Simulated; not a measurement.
Cost and result up the ladder for nido-2,3-C2B4H8 (F for H, site c on C) (C2H7B4F) (14 atoms). Total charge 0; singlet. Geometry: B3LYP-D4/def2-SVP.

```csv
atom,x (Å),y (Å),z (Å)
B1,0.363,1.251,0.555
B2,-0.675,-0.916,-0.810
B3,0.022,0.712,-1.112
B4,0.848,-0.349,-0.038
C5,-0.080,0.066,1.414
C6,-0.649,-1.017,0.713
F7,-0.768,-2.193,1.343
H8,0.249,-0.098,2.444
H9,1.028,2.190,0.880
H10,-0.838,-1.796,-1.601
H11,0.368,1.180,-2.155
H12,1.915,-0.883,-0.064
H13,-0.544,1.656,-0.336
H14,-1.238,0.196,-1.233
```

The program on 4 threads of Arm Neoverse V1 on a shared host. Times are rough, and most runs start from the orbitals of an earlier one. CAM-B3LYP-D4/def2-TZVP serves as the yardstick here, not as an exact answer. Differences are given only for rows in sets of like size (and for xTB, whose basis is part of the method), since another set adds its own error. Binding counts from free atoms at the same level (B doublet, C triplet, F doublet, H doublet; other spins of the atoms weren't run), without zero-point energy or a counterpoise term.

LC-ωPBE has ω = 0.4 bohr⁻¹. HSE06 is defined as in plane-wave codes, on full-range PBE exchange. Correlated methods freeze 7 core orbitals. The rows differ in basis, and correlated rows in double-zeta sets carry the largest basis error. Another isomer (singlet) lies 1.58 eV lower at PBE0-D4/def2-TZVP; other spin states weren't run for this one.

Correlated methods converge slowly with the basis, most of all in double-zeta sets.

| level | functions | wall time | binding energy per atom (eV) | difference from CAM-B3LYP-D4/def2-TZVP (eV) |
| --- | --- | --- | --- | --- |
| PBE-D4/def2-SVP | 133 | 1.3 s | 4.37 | – |
| PBE0-D4/def2-SVP | 133 | 1.6 s | 4.31 | – |
| LC-ωPBE/def2-TZVP | 259 | 3.2 s | 4.22 | 0.04 |
| PBE-D4/def2-TZVP (with forces) | 259 | 3.3 s | 4.31 | 0.13 |
| HSE06-D4/def2-TZVP | 259 | 3.8 s | 4.25 | 0.07 |
| PBE0-D4/def2-TZVP | 259 | 3.9 s | 4.24 | 0.07 |
| MP2/def2-TZVP | 259 | 3.9 s | 4.13 | -0.04 |
| CAM-B3LYP-D4/def2-TZVP | 259 | 4 s | 4.18 | 0.00 |
| r2SCAN-D4/def2-TZVP | 259 | 5 s | 4.24 | 0.06 |
| CCSD(T)/def2-SVP | 133 | 16 s | 4.00 | – |
